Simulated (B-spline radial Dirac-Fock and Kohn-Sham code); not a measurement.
**Magnetic form factor of the 4f shell of Bk³⁸⁺**

System: Bk³⁸⁺, configuration 1s2 2s2 2p6 3s2 3p6 3d10 4s2 4p6 4d10 4f13.

Input file task.json (cfg lists n, l and occupation; rrms is the nuclear radius in fm):

```json
{"items": [{
  "Z": 97,
  "q": 38,
  "cfg": [[1, 0, 2], [2, 0, 2], [2, 1, 6], [3, 0, 2], [3, 1, 6], [3, 2, 10], [4, 0, 2], [4, 1, 6], [4, 2, 10], [4, 3, 13]],
  "A": 247,
  "rrms": 5.8153,
  "do": ["scatter"],
  "s": [0.0, 0.05, 0.1, 0.15, 0.2, 0.25, 0.3, 0.35, 0.4, 0.45, 0.5, 0.6, 0.7, 0.8, 0.9, 1.0, 1.1, 1.2, 1.4, 1.6, 1.8, 2.0, 2.5, 3.0, 3.5, 4.0, 5.0, 6.0],
  "pz": [0, 0.1, 0.2, 0.3, 0.4, 0.5, 0.6, 0.8, 1.0, 1.2, 1.4, 1.6, 1.8, 2.0, 2.5, 3.0, 4.0, 5.0, 7.0, 10.0, 15.0, 20.0, 30.0, 40.0, 60.0, 100.0],
  "hv_scatter": [1000, 2000, 5000, 20000, 30000, 100000, 200000, 1000000]
}]}
```

Run with: `python xray_run.py task.json out`

These are calculated numbers from a radial B-spline solver; the model is Dirac-Fock orbitals of the configuration average with a finite nucleus. ⟨j_K⟩ is the integral of the 4f radial density with the spherical Bessel function j_K(4πsr), s = sin θ/λ.

Hund's rules give S = 1/2, L = 3, J = 7/2 for 4f13, so g = 1.143, and the dipole approximation is F = ⟨j0⟩ + C₂⟨j2⟩ with C₂ = (2 − g)/g = 0.750.

```
s (Å⁻¹)    ⟨j0⟩    ⟨j2⟩    ⟨j4⟩    ⟨j6⟩  F (dipole)
      0  1.0000  0.0000  0.0000  0.0000      1.0000
   0.05  0.9980  0.0008  0.0000  0.0000      0.9986
    0.1  0.9922  0.0031  0.0000  0.0000      0.9945
   0.15  0.9825  0.0070  0.0000  0.0000      0.9878
    0.2  0.9692  0.0122  0.0001  0.0000      0.9784
   0.25  0.9523  0.0189  0.0001  0.0000      0.9664
    0.3  0.9320  0.0268  0.0003  0.0000      0.9521
   0.35  0.9085  0.0359  0.0005  0.0000      0.9354
    0.4  0.8822  0.0459  0.0009  0.0000      0.9166
   0.45  0.8533  0.0568  0.0014  0.0000      0.8958
    0.5  0.8220  0.0683  0.0021  0.0000      0.8732
    0.6  0.7538  0.0927  0.0041  0.0001      0.8233
    0.7  0.6802  0.1178  0.0072  0.0003      0.7686
    0.8  0.6038  0.1422  0.0113  0.0006      0.7104
    0.9  0.5269  0.1649  0.0167  0.0011      0.6505
      1  0.4517  0.1848  0.0232  0.0018      0.5903
    1.1  0.3800  0.2012  0.0308  0.0030      0.5309
    1.2  0.3131  0.2139  0.0392  0.0045      0.4735
    1.4  0.1975  0.2270  0.0574  0.0088      0.3678
    1.6  0.1084  0.2251  0.0756  0.0151      0.2772
```

Radial moments of the shell: ⟨r²⟩ = 0.1062, ⟨r⁴⟩ = 0.01850, ⟨r⁶⟩ = 0.004826 in powers of bohr.
